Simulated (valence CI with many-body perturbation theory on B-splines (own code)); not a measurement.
**E1 line list for Po III**

Computed by configuration interaction combined with many-body perturbation theory (CI+MBPT): four valence electrons over a frozen Dirac-Fock core [Xe] 4f14 5d10, radial functions for each j: 11 s, 11 p, 10 d, 8 f, 5 g, 2 h, with the one-electron correlation potential Σ1 (screened to all orders), the two-electron term Σ2, the three-electron term Σ3, Breit, model QED; selected single and double excitations, second order for the rest, scaled by the run's own slope (own B-spline code, finite nucleus).

No measured levels were compared; by estimate levels hold to about 250 cm⁻¹ or 0.2 % of their energy and the worst to 1 %, as in measured heavy ions of charge 2 to 7. Among the levels kept, up to 640 cm⁻¹ of a level comes from second order outside the variational space, and about a tenth of that is noise between levels of different J, which matters for small intervals. The list stops below the first excitations out of the core.

Lines 251 to 300 of 577 in falling wavelength, among levels below 23.959 eV, chosen from the strongest by gf and those to the six lowest levels. Wavelengths and rates use the calculated energies, so an error of 200 cm⁻¹ moves a line at 3526 Å by 0.71 % and its rate by three times that or more. Electric multipoles are in the length gauge, E1 and E2 with the static RPA response of the core. Weak lines are less certain than strong ones. Lines between different terms over intervals too small for the method are left out, as are lines whose strength nearly cancels. The highest levels of a list are the least certain.

Levels are named by their leading jj configuration (3d3/2^4 stands for four electrons in 3d with j = 3/2), which in mixed levels can hold well under half, so a name can repeat and another be missing. Letters in brackets count levels of one name in rising energy.

| λ vac (Å) | Upper | Lower | A (s⁻¹) | S (a.u.) |
| --- | --- | --- | --- | --- |
| 3526 | (6s^2 6p3/2 7d3/2) J=2 | (6s^2 6p3/2 7p3/2) J=1 | 2.90e+07 | 3.13e+00 |
| 3502 | (5f5/2 6s^2 6p1/2) J=2 | (6s 6p1/2 6p3/2^2) J=2 [a] | 4.89e+06 | 5.18e-01 |
| 3500 | (6s^2 6p3/2 7p3/2) J=3 | (6s^2 6p3/2 7s) J=2 | 2.18e+08 | 3.22e+01 |
| 3498 | (6s^2 6p3/2 8s) J=2 | (6s^2 6p3/2 7p1/2) J=2 | 9.00e+07 | 9.51e+00 |
| 3494 | (6s^2 6p3/2 7d5/2) J=2 | (6s^2 6p3/2 7p3/2) J=2 | 1.23e+08 | 1.30e+01 |
| 3486 | (5f7/2 6s^2 6p3/2) J=3 | (6s^2 6p3/2 6d5/2) J=3 | 2.27e+07 | 3.32e+00 |
| 3476 | (6s^2 6p1/2 7p3/2) J=1 | (6s^2 6p1/2 7s) J=0 | 1.77e+08 | 1.10e+01 |
| 3465 | (5g9/2 6s^2 6p1/2) J=4 | (5f7/2 6s^2 6p1/2) J=4 | 1.41e+07 | 2.61e+00 |
| 3464 | (6s^2 6p1/2 7p3/2) J=1 | (6s^2 6p1/2 7s) J=1 [a] | 6.44e+07 | 3.96e+00 |
| 3463 | (5g7/2 6s^2 6p1/2) J=4 | (5f7/2 6s^2 6p1/2) J=4 | 7.51e+06 | 1.39e+00 |
| 3461 | (6s^2 6p3/2 7d3/2) J=2 | (6s^2 6p3/2 7p3/2) J=3 | 1.04e+07 | 1.06e+00 |
| 3461 | (5g9/2 6s^2 6p1/2) J=5 | (5f7/2 6s^2 6p1/2) J=4 | 3.51e+08 | 7.91e+01 |
| 3451 | (6s^2 6p1/2 7d5/2) J=2 | (6s^2 6p1/2 7p3/2) J=2 | 2.87e+07 | 2.91e+00 |
| 3449 | (6s^2 6p3/2 7p3/2) J=2 | (6s^2 6p3/2 7s) J=1 | 8.83e+07 | 8.94e+00 |
| 3444 | (6s^2 6p3/2 8s) J=1 | (6s^2 6p3/2 7p1/2) J=2 | 6.45e+07 | 3.90e+00 |
| 3440 | (6s^2 6p1/2 6f5/2) J=2 | (6s^2 6p3/2 6d3/2) J=1 | 1.09e+07 | 1.09e+00 |
| 3436 | (6s^2 6p3/2 7p3/2) J=1 | (6s^2 6p3/2 7s) J=2 | 5.73e+07 | 3.44e+00 |
| 3436 | (6s^2 6p3/2 7p3/2) J=2 | (6s^2 6p3/2 6d3/2) J=2 | 5.35e+06 | 5.35e-01 |
| 3434 | (6s^2 6p1/2 7d3/2) J=1 | (6s^2 6p1/2 7p3/2) J=2 | 1.77e+07 | 1.06e+00 |
| 3430 | (6s^2 6p1/2 7p3/2) J=2 | (6s^2 6p1/2 7s) J=1 [a] | 8.69e+07 | 8.66e+00 |
| 3417 | (6s^2 6p1/2 7d5/2) J=2 | (6s^2 6p1/2 7p3/2) J=1 | 3.33e+08 | 3.28e+01 |
| 3417 | (6s^2 6p1/2 9p3/2) J=2 | (6s^2 6p1/2 8s) J=1 | 4.81e+06 | 4.73e-01 |
| 3411 | (6s^2 6p3/2 7d5/2) J=3 | (6s^2 6p3/2 7p3/2) J=2 | 2.93e+08 | 4.02e+01 |
| 3410 | (6s^2 6p3/2 8s) J=2 | (6s^2 6p3/2 7p1/2) J=1 | 4.12e+07 | 4.03e+00 |
| 3408 | (6s^2 6p1/2 7d5/2) J=3 | (6s^2 6p1/2 7p3/2) J=2 | 3.85e+08 | 5.27e+01 |
| 3404 | (6s^2 6p3/2 7d5/2) J=4 | (6s^2 6p3/2 7p3/2) J=3 | 3.90e+08 | 6.82e+01 |
| 3402 | (6s^2 6p3/2 7d3/2) J=3 | (6s^2 6p3/2 7p3/2) J=3 | 1.25e+08 | 1.70e+01 |
| 3400 | (6s^2 6p1/2 7d3/2) J=1 | (6s^2 6p1/2 7p3/2) J=1 | 4.82e+07 | 2.80e+00 |
| 3376 | (5g9/2 6s^2 6p1/2) J=4 | (5f7/2 6s^2 6p1/2) J=3 | 3.04e+08 | 5.19e+01 |
| 3373 | (5g7/2 6s^2 6p1/2) J=4 | (5f7/2 6s^2 6p1/2) J=3 | 4.51e+07 | 7.69e+00 |
| 3372 | (5f5/2 6s^2 6p1/2) J=2 | (6s^2 6p1/2 6d3/2) J=1 | 1.36e+08 | 1.29e+01 |
| 3370 | (5g7/2 6s^2 6p1/2) J=3 | (5f7/2 6s^2 6p1/2) J=3 | 8.99e+06 | 1.19e+00 |
| 3358 | (6s^2 6p3/2 8s) J=1 | (6s^2 6p3/2 7p1/2) J=1 | 9.48e+07 | 5.32e+00 |
| 3351 | (6s^2 6p3/2 7d3/2) J=1 | (6s^2 6p3/2 7p3/2) J=1 | 1.24e+08 | 6.90e+00 |
| 3343 | (6s^2 6p3/2 7d3/2) J=0 | (6s^2 6p3/2 7p3/2) J=1 | 1.85e+08 | 3.42e+00 |
| 3320 | (6s^2 6p3/2 7d5/2) J=2 | (6s^2 6p3/2 7p3/2) J=1 | 1.99e+08 | 1.80e+01 |
| 3318 | (6s^2 6p1/2 8s) J=0 | (6s^2 6p1/2 7p1/2) J=1 | 1.32e+08 | 2.37e+00 |
| 3291 | (5f7/2 6s^2 6p3/2) J=3 | (6s 6p1/2 6p3/2^2) J=2 [b] | 1.29e+07 | 1.59e+00 |
| 3274 | (6s^2 6p3/2 7p3/2) J=2 | (6s 6p1/2 6p3/2^2) J=1 [a] | 5.41e+07 | 4.68e+00 |
| 3273 | (6s^2 6p1/2 8s) J=1 | (6s^2 6p1/2 7p1/2) J=1 | 1.02e+08 | 5.28e+00 |
| 3267 | (6s^2 6p3/2 7p3/2) J=2 | (6s^2 6p3/2 7s) J=2 | 1.21e+08 | 1.04e+01 |
| 3262 | (6s^2 6p3/2 7d5/2) J=2 | (6s^2 6p3/2 7p3/2) J=3 | 1.65e+07 | 1.41e+00 |
| 3261 | (6s 6p3/2^3) J=2 | (6s^2 6p1/2 7p3/2) J=2 | 1.22e+07 | 1.04e+00 |
| 3254 | (5g9/2 6s^2 6p1/2) J=4 | (5f5/2 6s^2 6p1/2) J=3 | 3.76e+07 | 5.75e+00 |
| 3251 | (5g7/2 6s^2 6p1/2) J=4 | (5f5/2 6s^2 6p1/2) J=3 | 3.09e+08 | 4.72e+01 |
| 3249 | (5g7/2 6s^2 6p1/2) J=3 | (5f5/2 6s^2 6p1/2) J=3 | 1.96e+07 | 2.32e+00 |
| 3235 | (6s^2 6p3/2 7p3/2) J=1 | (6s 6p1/2 6p3/2^2) J=0 | 8.33e+06 | 4.18e-01 |
| 3231 | (6s 6p3/2^3) J=2 | (6s^2 6p1/2 7p3/2) J=1 | 1.45e+07 | 1.21e+00 |
| 3196 | (5f5/2 6s^2 6p3/2) J=2 | (6s 6p1/2 6p3/2^2) J=2 [b] | 2.68e+07 | 2.16e+00 |
| 3190 | (6s^2 6p3/2 7d5/2) J=3 | (6s^2 6p3/2 7p3/2) J=3 | 1.47e+07 | 1.65e+00 |

Timing: the calculation behind this took 6 min (wall time) on one thread of Intel Xeon at 2.3 GHz. The host was shared, so the time is rough.
